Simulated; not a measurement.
Consider the ligand exchange at a Cd–N bond: `[CH3][Cd][NH2]` + `CC(C)(C)O` → `[CH3][Cd][O]C(C)(C)C` + NH₃.

Isolated molecules relaxed with PBE0-D4/def2-TZVP; ΔE leaves out vibrations. CCSD(T)/CBS is the MP2 limit (def2-TZVPP, def2-QZVPP) plus CCSD(T) − MP2 in def2-TZVPP, frozen cores. This one scheme is used for every species. Functionals use def2-TZVPP. B3LYP here is the variant with VWN-RPA as its local correlation; programs differ in this. def2 core potentials past Kr. For Cd outer-core shells are correlated without core-valence functions, which leaves a few kJ/mol of doubt a bond. Each species was taken in one conformer, which may not be the lowest.

`[CH3][Cd][NH2]`:

```xyz
8

C    -1.014    1.232    0.773
Cd    0.221   -0.212   -0.111
N     1.523   -1.558   -0.861
H    -1.296    0.920    1.780
H    -1.921    1.371    0.185
H    -0.490    2.187    0.840
H     1.752   -1.418   -1.837
H     1.226   -2.522   -0.770
```

`CC(C)(C)O`:

Cartesian coordinates in Å:
```
C 0.501 0.835 1.062
C -0.100 0.153 -0.160
C 0.990 -0.336 -1.094
C -1.008 -0.997 0.258
O -0.846 1.101 -0.920
H 1.124 1.677 0.754
H -0.286 1.212 1.722
H 1.116 0.141 1.641
H 1.615 0.500 -1.414
H 0.549 -0.793 -1.982
H 1.623 -1.075 -0.598
H -0.452 -1.761 0.807
H -1.460 -1.459 -0.621
H -1.811 -0.638 0.910
H -1.553 1.441 -0.363
```

`[CH3][Cd][O]C(C)(C)C`:

Cartesian coordinates in Å:
```
C -3.702 0.537 1.378
Cd -1.991 0.182 0.236
O -0.466 -0.171 -0.981
C 0.871 -0.175 -0.558
C 1.717 -0.481 -1.790
C 1.096 -1.252 0.501
C 1.259 1.191 0.005
H -3.439 1.102 2.273
H -4.426 1.110 0.798
H -4.155 -0.409 1.677
H 2.784 -0.504 -1.552
H 1.430 -1.450 -2.204
H 1.545 0.278 -2.555
H 0.782 -2.224 0.115
H 2.144 -1.319 0.804
H 0.506 -1.033 1.400
H 1.061 1.969 -0.736
H 2.315 1.236 0.284
H 0.670 1.415 0.903
```

NH₃:

Z-matrix (Å, degrees):
```
N
H 1 1.013
H 1 1.013 2 107.1
H 1 1.013 2 107.1 3 -114.5
```

```
             level  ΔE (kJ/mol)
         r2SCAN-D4        -29.4
            B97M-V        -33.9
           PBE0-D4        -24.3
        r2SCANh-D4        -27.9
        r2SCAN0-D4        -25.8
          BHLYP-D4        -28.5
             B3LYP        -20.0
CCSD(T)/def2-TZVPP        -27.4
```

(1) What does CCSD(T)/CBS give? (Best estimate.)

Largest T1 diagnostic among the species: 0.014.

Results:

(1) Computed: -26.7 kJ/mol. The listed levels differ from it by -2.7, -7.2, 2.4, -1.2, 0.9, -1.8, 6.7, -0.7 kJ/mol.

In def2-TZVPP, CCSD(T) changes the Hartree–Fock value by −7.1 kJ/mol (the triples alone add −2.7 kJ/mol) and MP2 changes it by −5.8 kJ/mol. From r2SCAN to r2SCAN0 (25 % exact exchange), in def2-TZVPP and without D4, ΔE moves by +4.0 kJ/mol. Leaving LDA and LC-ωPBE aside and taking each functional with its dispersion term where it has one, the values, not all of them listed here, spread over 11.2 kJ/mol, from B97M-V to PBE-QIDH.

CCSD(T)/CBS has its own doubt, a few kJ/mol and more with outer-core shells, so smaller differences from it don't rank the levels.

Wall times of runs on species here (4 to 19 atoms): LC-wPBE/def2-TZVPP single point (4 runs), 0.75 to 7.5 s each on 2 to 4 threads, plus one NVIDIA H100 GPU for one of the runs; PBE0-D4/def2-TZVPP single point (4 runs), 0.46 to 10 s each on 2 to 4 threads, plus one NVIDIA H100 GPU for one of the runs; r2SCAN0-D4/def2-TZVPP single point (4 runs), 0.86 to 12 s each on 2 to 4 threads, plus one NVIDIA H100 GPU for one of the runs; CCSD(T)/def2-QZVPP single point, 10 s on 2 threads; PBE0-D4/def2-TZVP relaxation (4 runs), 2.4 to 72 s each on 2 to 4 threads, plus one NVIDIA H100 GPU for one of the runs; CCSD(T)/def2-TZVPP single point (4 runs), 1.6 s to 17 min each on 2 to 4 threads, plus one NVIDIA H100 GPU for one of the runs. They ran on AMD EPYC 7R13 or Arm Neoverse V1 (where recorded). Some hosts and some GPUs were shared with other jobs. The program was a development build.
